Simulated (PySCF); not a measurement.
## What settings do to a single point of [Nd(MeCOO)]2+

The sound run of [Nd(MeCOO)]2+ (singlet in the valence; each metal's 4f electrons, 3 of them, lie in its core potential, out of spins and levels) uses PySCF 2.14.0, RKS TPSS, Nd lcecp-1-SVP with ECP49, O def2-SVP, C def2-SVP, H def2-SVP; non-relativistic Hamiltonian with scalar-relativistic core potentials where named; density fitting; no spin-orbit coupling, grid (50, 194), threshold 1e-8 Eh and 55 cycles, at the relaxed geometry:

```xyz
8

Nd    0.0173    0.0000   -0.5731
O     1.0903    0.0000    1.3187
O    -1.1027    0.0000    1.2983
C    -0.0155    0.0000    2.0393
C    -0.0265    0.0000    3.5036
H    -1.0534    0.0000    3.8951
H     0.5452   -0.8810    3.8647
H     0.5452    0.8810    3.8647
```

There Nd1 has a Mulliken charge of 1.83 e and the dipole about the centre of mass is 2.21 D. Each run below changes one thing and starts from free metal ions and neutral atoms unless it says otherwise; with 55 cycles, smearing, a level shift and second-order steps follow where DIIS fails, and their cycles count. Energy shifts count from the sound run. On f atoms grids over 110 angular points are at least (60, 302).

```tsv
change	outcome	cycles	energy shift (eV)	largest force component (eV/Å)	charge on Nd1 (e)	dipole about the centre of mass (D)
threshold 1e-06	converged	11	0.0000	0.02	1.83	2.21
grid (10, 14)	converged	13	-1.77	2.65	1.56	0.75
all coordinates × 1.12	converged	13	2.83	5.48	1.91	2.56
```

(1) How does the run with this change end: start from the bare core Hamiltonian, limit 70 cycles?

Unsound on purpose, so not properties of the compound: grid (10, 14).

Forces carry noise of the integration grid, about 0.01 to 0.03 eV/Å.

No frequency check is given that shows the relaxed geometry to be a minimum. An lcecp potential fixes the number of 4f electrons, so in runs with it no electron can move into or out of that shell.

Results:

(1) outcome converged, cycles 18, energy shift (eV) 0.0000, largest force component (eV/Å) 0.02, charge on Nd1 (e) 1.83, dipole about the centre of mass (D) 2.21.

Timing: 6 timed runs behind this (inputs of 8 atoms) needed 4.5 to 41 s of wall time each (median 9 s), on 2 threads of Arm Neoverse V1. The hosts were shared, so the times are rough.
